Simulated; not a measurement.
Program: an electronic-structure code.

Input:

```yaml
crystal:
  periodic: [false, false, false]
  atoms:
    - { symbol: C, position_ang: [-0.198371, 1.373044, 0.210943] }
    - { symbol: C, position_ang: [0.008341, -0.090756, -0.048041] }
    - { symbol: O, position_ang: [0.364505, -0.547379, -1.078997] }
    - { symbol: Zn, position_ang: [0.874882, -5.233072, -0.822649] }
    - { symbol: H, position_ang: [0.019251, 1.950674, -0.685213] }
    - { symbol: H, position_ang: [-1.229227, 1.548439, 0.526803] }
    - { symbol: H, position_ang: [0.450256, 1.69561, 1.028605] }
    - { symbol: H, position_ang: [-0.197536, -0.753561, 0.812649] }
magnetization:
  spin_polarized: true
  initial_magnetization: 1
basis:
  gaussian: { orbitals: def2-SVP }
hamiltonian:
  xc: hf
neb:
  order_check: false
  images: 5
  f_tol: 0.03
  max_iterations: 8
  initial_path: idpp
  max_displacement: 0.02
  optimiser: lbfgs
  final_atoms:
    - { symbol: C, position_ang: [-0.22126561, 1.37869084, 0.20391056] }
    - { symbol: C, position_ang: [0.10195541, -0.07675995, 0.02971536] }
    - { symbol: O, position_ang: [1.18695367, -0.53920209, 0.1155381] }
    - { symbol: Zn, position_ang: [0.73796174, -5.2988659, -0.94673232] }
    - { symbol: H, position_ang: [-0.69801409, 1.76056392, -0.70182989] }
    - { symbol: H, position_ang: [-0.93528217, 1.50070467, 1.021765] }
    - { symbol: H, position_ang: [0.68420421, 1.94462413, 0.41439201] }
    - { symbol: H, position_ang: [-0.76441215, -0.72675662, -0.19265882] }
```

Run as:

```bash
$ dft run input.yaml --threads 1 --pin off --max-ram 2048MiB --backend cpu --events-out ev --progress --plain --runs-dir out
```

**Question.** What does the program answer?

**Answer.** The program refused the input.

```
Error: a molecule whose nuclei and cores have a total charge of 54 cannot have a net charge of 0 together with 1 unpaired electrons
```

The run behind this (8 atoms in its input) lasted 0.03 s of wall time on one thread of Arm Neoverse V1. The host was shared, so the time is rough. The program was a development build.
